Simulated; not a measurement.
Gas-phase electronic energies from the program, PBE0-D4/def2-TZVP geometries. CCSD(T)/CBS adds triple-zeta CCSD(T) − MP2 to the extrapolated MP2 energy (def2 sets, frozen cores). This one scheme is used for every species. DFT in def2-TZVPP. Each species was taken in one conformer, which may not be the lowest.

Reaction (formal exchange of groups at the Si–Si bond): `[SiH3][SiH2]SCS` + `C#CN` → `[SiH3]SCS` + `C#CN[SiH3]`

`[SiH3][SiH2]SCS`:

Z-matrix (Å, degrees):
```
Si
Si 1 2.347
H 1 1.485 2 111.6
H 1 1.486 2 110.2 3 122.3
H 1 1.492 2 109.0 3 -119.4
S 2 2.146 1 115.3 3 -103.3
H 2 1.488 1 110.1 3 141.3
H 2 1.491 1 110.7 3 20.6
C 6 1.811 2 100.2 1 74.7
S 9 1.805 6 116.5 2 -53.9
H 9 1.090 6 106.3 2 -177.4
H 9 1.091 6 110.1 2 65.6
H 10 1.343 9 96.4 6 -57.6
```

`C#CN`:

```xyz
6

C    -0.351    1.245    0.645
C    -0.091    0.233    0.052
N     0.169   -0.874   -0.664
H    -0.579    2.139    1.173
H     1.144   -1.031   -0.868
H    -0.292   -1.711   -0.338
```

`[SiH3]SCS`:

Z-matrix (Å, degrees):
```
Si
S 1 2.138
H 1 1.486 2 109.6
H 1 1.485 2 104.0 3 118.2
H 1 1.482 2 113.7 3 -123.3
C 2 1.816 1 100.2 3 43.0
S 6 1.802 2 116.6 1 50.9
H 6 1.090 2 106.0 1 174.7
H 6 1.091 2 109.9 1 -68.6
H 7 1.343 6 96.4 2 56.1
```

`C#CN[SiH3]`:

Cartesian coordinates in Å:
```
C 0.553 1.271 -1.915
C 0.509 0.379 -1.109
N 0.422 -0.580 -0.181
Si -0.563 -0.442 1.247
H 0.600 2.053 -2.633
H 0.965 -1.412 -0.352
H -0.355 -1.712 1.984
H -0.138 0.717 2.070
H -1.994 -0.274 0.889
```

```json
{"species": "`[SiH3][SiH2]SCS`", "B97M-V energy (Eh)": "-1418.01035"}
{"species": "`C#CN`", "B97M-V energy (Eh)": "-132.73071"}
{"species": "`[SiH3]SCS`", "B97M-V energy (Eh)": "-1127.37699"}
{"species": "`C#CN[SiH3]`", "B97M-V energy (Eh)": "-423.37820"}
```

Task: Work out ΔE.

Result: ΔE = (-1127.37699) + (-423.37820) − (-1418.01035) − (-132.73071) = -0.01413 Eh = -37.1 kJ/mol. CCSD(T)/CBS gives -44.9 kJ/mol.

Task: What do rigid-rotor, harmonic-oscillator terms from PBE0-D4/def2-TZVP frequencies (298.15 K, 1 bar) make of the CCSD(T)/CBS value? (Estimate.)

Result: Computed: ΔZPE = -5.2 kJ/mol, ΔH = -51.0 kJ/mol, ΔS = 8 J/(mol·K), ΔG = -53.4 kJ/mol. Modes under 50 cm⁻¹ make the entropy rough.

Largest T1 diagnostic among the species: 0.012.

From BLYP to BHLYP (50 % exact exchange), in def2-TZVPP and without D4, ΔE moves by −10.5 kJ/mol. Leaving LDA and LC-ωPBE aside and taking each functional with its dispersion term where it has one, the values, not all of them listed here, spread over 29.1 kJ/mol, from B2PLYP to PBE-D4. In def2-TZVPP, CCSD(T) changes the Hartree–Fock value by +23.4 kJ/mol (the triples alone add +3.6 kJ/mol) and MP2 changes it by +16.2 kJ/mol.

Wall times of runs on species here (6 to 13 atoms): PBE-D4/def2-TZVPP single point (4 runs), 0.6 to 4.4 s each; PBE0-D4/def2-TZVPP single point (4 runs), 0.6 to 5.5 s each; LC-wPBE/def2-TZVPP single point (3 runs), 2.4 to 4.5 s each; PBE0-D4/def2-TZVP relaxation (4 runs), 4.1 to 45 s each; PBE0-D4/def2-TZVP vibrational analysis (4 runs), 15 s to 3.5 min each; CCSD(T)/def2-TZVPP single point (4 runs), 3.3 s to 7.9 min each. They ran on 2 to 4 threads of various AMD EPYC, Arm Neoverse and Intel Xeon processors (where recorded). Some hosts were shared, so the times are rough. The program was a development build.
